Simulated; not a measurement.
Geometry optimisation, RKS LDA/def2-SVP.

The input (input.yaml):

```yaml
crystal:
  periodic: [false, false, false]
  atoms:
    - { symbol: Ga, position_ang: [-1.51777, -0.290299, 0.260541] }
    - { symbol: C, position_ang: [1.401484, 0.348983, -1.09607] }
    - { symbol: H, position_ang: [-0.917321, -1.439306, -0.608275] }
    - { symbol: H, position_ang: [-1.917942, 1.190604, -0.019651] }
    - { symbol: H, position_ang: [-0.389434, -0.32209, 2.445648] }
    - { symbol: F, position_ang: [-2.330639, -0.943301, 1.712663] }
    - { symbol: H, position_ang: [1.36556, 0.242249, -0.012123] }
    - { symbol: F, position_ang: [0.059261, 0.046206, 1.722713] }
    - { symbol: H, position_ang: [0.522688, 0.923775, -1.45247] }
    - { symbol: H, position_ang: [1.401769, -0.650303, -1.571664] }
    - { symbol: H, position_ang: [2.322344, 0.893382, -1.381313] }
basis:
  gaussian: { orbitals: def2-SVP }
hamiltonian:
  xc: lda
relax:
  f_tol: 0.03
  max_steps: 50
```

Command:

```bash
$ dft run input.yaml --threads 2 --pin off --max-ram 3072MiB --backend cpu --events-out ev --progress --plain --runs-dir out
```

Question: Where does it end, and by what steps?

Answer: The forces met the threshold. After 10 steps the energy has fallen by 0.529 eV; H5 moved furthest, 0.69 Å. Parted: H5–F8. Joined: H5–F6.

```
step  energy less start (eV)  largest force component (eV/Å)  accepted
   0                  0.0000                           1.089       yes
   1                 -0.1624                           0.868       yes
   2                 -0.3345                           0.651       yes
   3                 -0.4382                           0.808       yes
   4                 -0.4719                           0.313       yes
   5                 -0.4902                           0.231       yes
   6                 -0.5048                           0.175       yes
   7                 -0.5211                           0.202       yes
   8                 -0.5274                           0.132       yes
   9                 -0.5287                           0.055       yes
  10                 -0.5294                           0.021       yes
```

```xyz
11
Properties=species:S:1:pos:R:3
Ga -1.148 -0.212 0.235
C 1.368 0.362 -1.121
H -0.968 -1.580 -0.478
H -1.728 1.194 -0.083
H -1.032 -0.462 2.248
F -2.041 -0.713 1.998
H 1.381 0.137 -0.033
F 0.062 -0.081 1.698
H 0.425 0.875 -1.412
H 1.477 -0.573 -1.704
H 2.204 1.052 -1.348
```

Run time: 16 s on 2 threads of Arm Neoverse V1, with other jobs on the host, peak memory 0.14 GiB.
